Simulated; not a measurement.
Values are calculated unless marked as measured or tabulated.
Rf, 104 electrons, occupied as [Rn] 5f14 6d3 7s1 (not the ground configuration).

Code: a radial shooting solver on a logarithmic mesh with Libxc functionals. Model: scalar-relativistic Kohn-Sham, PBE, spin-unpolarised, spherical densities, finite nucleus; Fermi nuclear charge, rms radius 5.95 fm (estimated from 0.836 A^(1/3) + 0.57 fm).

Energy parts (eV):
part                       energy
total                 -1046570.38
kinetic                1308926.96
electron-nucleus      -2721275.18
Hartree                 381903.83
exchange-correlation    -16125.99

Orbitals (lengths in bohr, moments of r in powers of bohr; <r^-3> diverges for s and p1/2; r(max) is where P^2 peaks):
[
 {"orbital": "1s", "occ.": "2", "eigenvalue (eV)": "-157644.7", "<r^-3>": "-", "r(max)": "0.006353", "<1/r>": "156.3", "<r^2>": "0.0001812"},
 {"orbital": "2s", "occ.": "2", "eigenvalue (eV)": "-30978.49", "<r^-3>": "-", "r(max)": "0.03947", "<1/r>": "36.93", "<r^2>": "0.002660"},
 {"orbital": "2p", "occ.": "6", "eigenvalue (eV)": "-24411.40", "<r^-3>": "81660", "r(max)": "0.03521", "<1/r>": "28.35", "<r^2>": "0.002577"},
 {"orbital": "3s", "occ.": "2", "eigenvalue (eV)": "-8117.496", "<r^-3>": "-", "r(max)": "0.1129", "<1/r>": "13.40", "<r^2>": "0.01713"},
 {"orbital": "3p", "occ.": "6", "eigenvalue (eV)": "-6342.714", "<r^-3>": "20810", "r(max)": "0.1190", "<1/r>": "11.05", "<r^2>": "0.01949"},
 {"orbital": "3d", "occ.": "10", "eigenvalue (eV)": "-5088.746", "<r^-3>": "2028", "r(max)": "0.09804", "<1/r>": "10.07", "<r^2>": "0.01645"},
 {"orbital": "4s", "occ.": "2", "eigenvalue (eV)": "-2211.563", "<r^-3>": "-", "r(max)": "0.2503", "<1/r>": "5.874", "<r^2>": "0.07716"},
 {"orbital": "4p", "occ.": "6", "eigenvalue (eV)": "-1635.061", "<r^-3>": "5831", "r(max)": "0.2739", "<1/r>": "4.963", "<r^2>": "0.09384"},
 {"orbital": "4d", "occ.": "10", "eigenvalue (eV)": "-1157.069", "<r^-3>": "529.8", "r(max)": "0.2764", "<1/r>": "4.467", "<r^2>": "0.1012"},
 {"orbital": "4f", "occ.": "14", "eigenvalue (eV)": "-686.3993", "<r^-3>": "123.3", "r(max)": "0.2350", "<1/r>": "4.123", "<r^2>": "0.09405"},
 {"orbital": "5s", "occ.": "2", "eigenvalue (eV)": "-523.0027", "<r^-3>": "-", "r(max)": "0.5051", "<1/r>": "2.743", "<r^2>": "0.3085"},
 {"orbital": "5p", "occ.": "6", "eigenvalue (eV)": "-335.8546", "<r^-3>": "1557", "r(max)": "0.5695", "<1/r>": "2.302", "<r^2>": "0.4037"},
 {"orbital": "5d", "occ.": "10", "eigenvalue (eV)": "-168.8608", "<r^-3>": "120.4", "r(max)": "0.6317", "<1/r>": "1.943", "<r^2>": "0.5372"},
 {"orbital": "6s", "occ.": "2", "eigenvalue (eV)": "-76.4505", "<r^-3>": "-", "r(max)": "1.046", "<1/r>": "1.171", "<r^2>": "1.457"},
 {"orbital": "6p", "occ.": "6", "eigenvalue (eV)": "-32.8144", "<r^-3>": "238.0", "r(max)": "1.283", "<1/r>": "0.8857", "<r^2>": "2.418"},
 {"orbital": "5f", "occ.": "14", "eigenvalue (eV)": "-16.8460", "<r^-3>": "16.33", "r(max)": "0.7412", "<1/r>": "1.406", "<r^2>": "1.074"},
 {"orbital": "7s", "occ.": "1", "eigenvalue (eV)": "-5.6732", "<r^-3>": "-", "r(max)": "2.784", "<1/r>": "0.3766", "<r^2>": "12.61"},
 {"orbital": "6d", "occ.": "3", "eigenvalue (eV)": "-1.8882", "<r^-3>": "5.282", "r(max)": "1.976", "<1/r>": "0.4527", "<r^2>": "11.04"}
]

The highest occupied level is 6d at -1.888 eV. Summed over all electrons, <r^2> = 89.98 bohr^2, which gives a Langevin (diamagnetic) susceptibility term of -71.3 x 10^-6 cm^3/mol.

The run behind this took 0.29 s of wall time on one thread (processor not recorded).
